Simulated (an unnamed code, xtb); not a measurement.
# Isomers of C4H3F2NO in order of energy

5 gas-phase structures of C4H3F2NO, from a drawn sample of its isomers (lower ones may exist). Each was relaxed with GFN2-xTB:

A. `FC(F)c1cnoc1`, a singlet
B. `O=C1NC=CC1(F)F`, a singlet
C. `FC(F)c1ccno1`, a singlet
D. `FCc1nocc1F`, a singlet
E. `FCc1ocnc1F`, a singlet

Question: Which do you expect lowest at r2SCAN-D4/def2-SVP, and how would the others follow?

Answer: Calculated order at r2SCAN-D4/def2-SVP: B (0.0), E (13.9), A (32.3), C (32.5), D (45.2) kcal/mol. Less than 1 kcal/mol parts A and C, so the order within that pair means little.

Energies above the lowest of each column, in kcal/mol; the last columns are at B3LYP/def2-SVP geometries and were run for some of them only (a dash: not run or not comparable):

| structure | GFN2-xTB | HF/STO-3G | r2SCAN-D4/def2-SVP | B3LYP/def2-SVP | CCSD(T)/def2-SVP + ΔMP2/def2-TZVPP |
| --- | --- | --- | --- | --- | --- |
| B | 4.9 | 10.0 | 0.0 | 0.0 | 0.0 |
| E | 0.0 | 0.0 | 13.9 | 12.0 | 11.5 |
| A | 24.8 | 12.3 | 32.3 | – | – |
| C | 26.7 | 11.5 | 32.5 | – | – |
| D | 28.7 | 16.2 | 45.2 | – | – |

CCSD(T)/def2-SVP + ΔMP2/def2-TZVPP puts B lowest of those it was run on; GFN2-xTB picks E, HF/STO-3G picks E. Some further structures that were screened fall inside this span and aren't listed. Flexible structures stand in one conformer each, not always the lowest. Frequencies (GFN2-xTB) were run for B, E alone. ΔMP2 is the change of the MP2 energy from the smaller to the larger basis.

Over these structures GFN2-xTB departs from r2SCAN-D4/def2-SVP by 6.0 kcal/mol on average once a common shift is removed. The r2SCAN-D4/def2-SVP energy: about 4.2 s on a shared host (unnamed code).

Hardware for the timed runs behind this: 2 threads of Intel Xeon. The machines were shared with other jobs. The unnamed code was a development build.
